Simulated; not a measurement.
C3H9AlO2, SMILES C[CH2][Al]([OH])[O]C. Atoms are numbered in the order given.

```xyz
15

Al     0.0135    -0.0399    -0.0195
C      1.8912    -0.4394    -0.3475
C      2.9090     0.5015     0.3155
H      2.0372    -0.4585    -1.4438
H      2.0654    -1.4846    -0.0301
H      2.8042     0.5068     1.4125
H      2.7766     1.5438    -0.0172
H      3.9493     0.2132     0.0862
O     -0.3859     1.2933     0.9689
H     -1.2603     1.6053     1.2148
O     -1.1801    -1.0259    -0.7232
C     -2.5622    -1.1718    -0.8056
H     -2.8781    -2.1606    -0.4234
H     -3.1153    -0.4038    -0.2278
H     -2.9045    -1.1025    -1.8552
```

Coordinates come from a B3LYP-D3(BJ)/def2-SVP optimisation. Other conformers were not sampled.

Two levels are set side by side: PBE-D3(BJ)/def2-SVP and B3LYP-D3(BJ)/def2-SVP. Each level has its own optimised geometry; the coordinates shown are those of the second. Differences are taken from unrounded values.

```
quantity              B3LYP-D3(BJ)  PBE-D3(BJ)  PBE-D3(BJ) minus B3LYP-D3(BJ)
--------------------  ------------  ----------  -----------------------------
mean bond length (Å)         1.292       1.300                          0.008
bond Al1–C2 (Å)              1.948       1.955                          0.008
bond Al1–O9 (Å)              1.707       1.722                          0.015
bond Al1–O11 (Å)             1.701       1.716                          0.016
bond C2–C3 (Å)               1.536       1.537                          0.000
bond O11–C12 (Å)             1.392       1.397                          0.005
bond C2–H4 (Å)               1.106       1.113                          0.007
bond C2–H5 (Å)               1.106       1.114                          0.007
bond C3–H6 (Å)               1.102       1.109                          0.007
bond C3–H7 (Å)               1.102       1.109                          0.007
bond C3–H8 (Å)               1.104       1.111                          0.007
bond O9–H10 (Å)              0.960       0.969                          0.009
bond C12–H13 (Å)             1.106       1.115                          0.009
bond C12–H14 (Å)             1.109       1.118                          0.009
bond C12–H15 (Å)             1.106       1.115                          0.009
```

Exact exchange shortens and stiffens bonds; PBE has none. Differences between two approximate levels are no errors against the true value.
